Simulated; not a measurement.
Total energies of CdMe(vinyl) (C₃H₆Cd) from the program at r2SCAN-D4/def2-TZVP, gas phase (1 Eh = 27.2114 eV = 2625.5 kJ/mol). The reference geometry is relaxed at PBE-D4/def2-SVP.

```csv
atom,x (Å),y (Å),z (Å)
Cd1,-0.446,-0.187,-0.279
C2,-1.424,-1.985,-0.830
H3,-1.683,-2.580,0.068
H4,-0.772,-2.601,-1.481
H5,-2.360,-1.766,-1.383
C6,0.540,1.593,0.278
C7,1.675,1.637,1.007
H8,0.117,2.567,-0.039
H9,2.187,0.730,1.378
H10,2.165,2.592,1.280
```

```json
{"state": "charge 0 singlet", "geometry": "reference", "energy (Eh)": "-285.66730"}
{"state": "charge 1 doublet", "geometry": "reference", "energy (Eh)": "-285.34717"}
{"state": "free Cd atom (singlet)", "geometry": "–", "energy (Eh)": "-167.83561"}
{"state": "free C atom (triplet)", "geometry": "–", "energy (Eh)": "-37.83292"}
{"state": "free H atom (doublet)", "geometry": "–", "energy (Eh)": "-0.49993"}
```

In the def2 sets Cd takes a core potential; there is no spin–orbit coupling.

Work out the vertical ionisation energy to the doublet.

E(charge 1 doublet) − E(charge 0 singlet) = -285.34717 − (-285.66730) = 0.32013 Eh = 8.71 eV. For comparison, −ε of the highest occupied level is 6.09 eV at this level, 2.62 eV less.

What is the binding energy per atom against free atoms?

Atoms: 1 × (-167.83561) + 3 × (-37.83292) + 6 × (-0.49993) = -284.33395 Eh. Binding: -284.33395 − (-285.66730) = 1.33335 Eh = 36.28 eV, or 3.63 eV for each of 10 atoms (no zero-point energy, no counterpoise term).

Run times: of two timed runs behind this (r2SCAN-D4/def2-TZVP single point; inputs of 10 atoms), the shorter needed 3 s of wall time and the longer 7 s, on 4 threads of Arm Neoverse V1. Launch command: `dft run in.yaml --threads 4 --pin off --events-out ev --progress --plain --max-ram 3916MiB`. The hosts were shared with other jobs. The program was a development build.
